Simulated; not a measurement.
Reactions of CH₉AlBNSi (`N[SiH2]B[CH2][AlH2]`).

Computed with an electronic-structure code on PBE0-D4/def2-TZVP structures; ΔE is electronic, products minus reactants. CCSD(T)/CBS adds triple-zeta CCSD(T) − MP2 to the extrapolated MP2 energy (def2 sets, frozen cores). This one scheme is used for every species, atoms too. Functionals use def2-TZVPP. B3LYP here is the variant with VWN-RPA as its local correlation; programs differ in this. Open shells (•) are unrestricted, without spin–orbit coupling. Spin–orbit coupling would lower the free atoms: a little for Al, B, C, Si. def2 core potentials past Kr. For I outer-core shells are correlated without core-valence functions, so the limit isn't a true one: a few kJ/mol of doubt a bond, and 10 to 20 or more in all where bonds break to atoms. Each species was taken in one conformer, which may not be the lowest. Close contacts that the SMILES don't draw, and that count in the energies: H···Al 1.86 Å in `N[SiH2]B[CH2][AlH2]`; S···Al 2.54 Å in `[AlH2][O]CS`.

```csv
reaction,CCSD(T)/CBS(def2) (kJ/mol)
`N[SiH2]B[CH2][AlH2]` → `B[CH2][AlH2]` + `N[SiH]`,168
`N[SiH2]B[CH2][AlH2]` + `OCS` → `[AlH2][O]CS` + `CB[SiH2]N`,-93
`N[SiH2]B[CH2][AlH2]` → `C[SiH2]B[NH][AlH2]`,-98
`N[SiH2]B[CH2][AlH2]` + `C=N` → `C=N[SiH2]N` + `B[CH2][AlH2]`,?
`N[SiH2]B[CH2][AlH2]` + CH₄ → `CB[CH2][AlH2]` + `N[SiH3]`,17
`N[SiH2]B[CH2][AlH2]` + `SS` → `N[SiH2]SS` + `B[CH2][AlH2]`,-61
`N[SiH2]B[CH2][AlH2]` → Al• + B• + C• + 9 H• + N• + Si•,?
`N[SiH2]B[CH2][AlH2]` + `OI` → `OB[CH2][AlH2]` + `N[SiH2]I`,-366
`N[SiH2]B[CH2][AlH2]` + `N=C=CO` → `N=C=C[O][AlH2]` + `CB[SiH2]N`,?
```

Fill in the missing values. (An estimate is asked.)

Computed: `N[SiH2]B[CH2][AlH2]` + `C=N` → `C=N[SiH2]N` + `B[CH2][AlH2]`: -34.6 kJ/mol; `N[SiH2]B[CH2][AlH2]` → Al• + B• + C• + 9 H• + N• + Si•: +4625.3 kJ/mol; `N[SiH2]B[CH2][AlH2]` + `N=C=CO` → `N=C=C[O][AlH2]` + `CB[SiH2]N`: -71.9 kJ/mol.

Largest T1 diagnostic: 0.018, for Al•.

Wall times of runs on species here (3 to 14 atoms): PBE0-D4/def2-TZVPP single point (19 runs), 0.25 to 4.6 s each; PBE0-D4/def2-TZVP relaxation (19 runs), 0.85 s to 2.5 min each; CCSD(T)/def2-TZVPP single point (19 runs), 0.55 s to 14 min each; PBE0-D4/def2-TZVP vibrational analysis (17 runs), 1.7 s to 3.9 min each. They ran on 2 to 4 threads of various AMD EPYC, Arm Neoverse and Intel Xeon processors (where recorded). Some hosts were shared, so the times are rough. The program was a development build.
